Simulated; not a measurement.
Reactions of FGaH4OSSi, SMILES `F[SiH](S)[O][GaH2]`.

Calculated with an electronic-structure code (gas phase, PBE0-D4/def2-TZVP geometries, no zero-point term in ΔE). CCSD(T)/CBS adds triple-zeta CCSD(T) − MP2 to the extrapolated MP2 energy (def2 sets, frozen cores). This one scheme is used for every species. Double bonds are as drawn, so ΔE can hold a change between cis and trans. DFT in def2-TZVPP. B3LYP here is the variant with VWN-RPA as its local correlation; programs differ in this. Open shells (•) are unrestricted, without spin–orbit coupling. def2 core potentials past Kr. For Ga, Sb outer-core shells are correlated without core-valence functions, which leaves a few kJ/mol of doubt a bond. Scalar relativity is left out up to krypton. Each species was taken in one conformer, which may not be the lowest. Close contacts that the SMILES don't draw, and that count in the energies: Ga···S 2.65 Å in `F[SiH](S)[O][GaH2]`; Ga···O 2.28 Å in `O[SiH](F)[O][GaH2]`; S···Al 2.53 Å in `F[SiH]([AlH2])S`.

| reaction | B3LYP-D4 (eV) |
| --- | --- |
| `F[SiH](S)[O][GaH2]` + H–F → `F[SiH](F)S` + `[OH][GaH2]` | -0.09 |
| `F[SiH](S)[O][GaH2]` + HCl → `S[SiH](Cl)[O][GaH2]` + H–F | 0.52 |
| `F[SiH](S)[O][GaH2]` + `[SH][SbH2]` → `F[SiH](S)S` + `[GaH2][O][SbH2]` | 1.25 |
| `F[SiH](S)[O][GaH2]` + H₂O → `O[SiH](F)[O][GaH2]` + H₂S | -0.47 |
| `F[SiH](S)[O][GaH2]` → `[O][GaH2]`• + `F[SiH]S`• | 5.73 |
| `F[SiH](S)[O][GaH2]` + CH₃SH → `CS[SiH](F)S` + `[OH][GaH2]` | 0.77 |
| `F[SiH](S)[O][GaH2]` + CH₃OH → `CO[SiH](F)S` + `[OH][GaH2]` | 0.29 |
| `F[SiH](S)[O][GaH2]` + NH₃ → `[NH2][GaH2]` + `O[SiH](F)S` | 0.46 |
| `F[SiH](S)[O][GaH2]` + `[AlH3]` → `F[SiH]([AlH2])S` + `[OH][GaH2]` | 1.46 |
| `F[SiH](S)[O][GaH2]` + `F/C=C/F` → `F/C=[C](/F)[GaH2]` + `O[SiH](F)S` | 0.95 |

(1) Give the CCSD(T)/CBS values in the same order. (Estimate.)

Largest T1 diagnostic: 0.019, for `[O][GaH2]`•.

Results:

(1) Computed: -0.02, 0.54, 1.28, -0.46, 6.19, 0.81, 0.34, 0.47, 1.51, 0.98 eV.

Wall times of runs on species here (2 to 10 atoms): PBE0-D4/def2-TZVPP single point (25 runs), 0.15 to 4.9 s each; B3LYP-D4/def2-TZVPP single point (25 runs), 0.25 to 7.5 s each; PBE0-D4/def2-TZVP relaxation (25 runs), 0.6 s to 3 min each; CCSD(T)/def2-TZVPP single point (25 runs), 0.25 s to 4 min each; PBE0-D4/def2-TZVP vibrational analysis (25 runs), 0.8 s to 2.7 min each. They ran on 2 to 4 threads of various AMD EPYC, Arm Neoverse and Intel Xeon processors (where recorded). Some hosts were shared, and the program was a development build.
